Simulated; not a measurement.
Results of a calculation; reference values are marked as such.
Species: the tennessine anion Ts-. Configuration: [Rn] 5f14 6d10 7s2 7p6.

Code: a radial shooting solver on a logarithmic mesh with Libxc functionals. Model: scalar-relativistic Kohn-Sham, LDA (Slater exchange, VWN5 correlation), spin-unpolarised, spherical densities, finite nucleus; Fermi nuclear charge, rms radius 6.13 fm (estimated from 0.836 A^(1/3) + 0.57 fm); hard spherical wall at 10 bohr.

Energy parts (Ry):
total: -105727.0907
kinetic: 146038.6637
electron-nucleus: -287318.3419
Hartree: 36990.3483
exchange-correlation: -1437.7609

Orbitals (lengths in bohr, moments of r in powers of bohr):
| orbital | occ. | eigenvalue (Ry) | <r^4> |
|---|---|---|---|
| 1s | 2 | -15957.29 | 4.642e-08 |
| 2s | 2 | -3324.538 | 5.459e-06 |
| 2p | 6 | -2411.412 | 7.370e-06 |
| 3s | 2 | -901.1995 | 0.0001971 |
| 3p | 6 | -659.1984 | 0.0003178 |
| 3d | 10 | -525.8830 | 0.0002613 |
| 4s | 2 | -263.7023 | 0.003655 |
| 4p | 6 | -185.5629 | 0.006347 |
| 4d | 10 | -134.9929 | 0.007755 |
| 4f | 14 | -89.81693 | 0.006841 |
| 5s | 2 | -71.87913 | 0.05079 |
| 5p | 6 | -45.47193 | 0.09763 |
| 5d | 10 | -26.70010 | 0.1623 |
| 6s | 2 | -14.65831 | 0.7773 |
| 5f | 14 | -9.78523 | 0.3249 |
| 6p | 6 | -7.07327 | 1.939 |
| 6d | 10 | -1.78294 | 6.709 |
| 7s | 2 | -1.31026 | 23.22 |
| 7p | 6 | -0.00031 | 209.8 |
| 7d | 0 | 0.43724 | 1768 |
| 6f | 0 | 0.61522 | 2338 |

The highest occupied level is 7p at -0.004 eV. The density falls to 0.001 e/bohr^3 at r = 5.27 bohr. Summed over all electrons, <r^2> = 117.0 bohr^2, which gives a Langevin (diamagnetic) susceptibility term of -92.7 x 10^-6 cm^3/mol. The pressure on the wall is 0.0507 GPa. The electron density at the nucleus is 6.484e+07 e/bohr^3 (large components only).

Run time: the run behind this took 0.25 s (wall time) on one thread (processor not recorded).
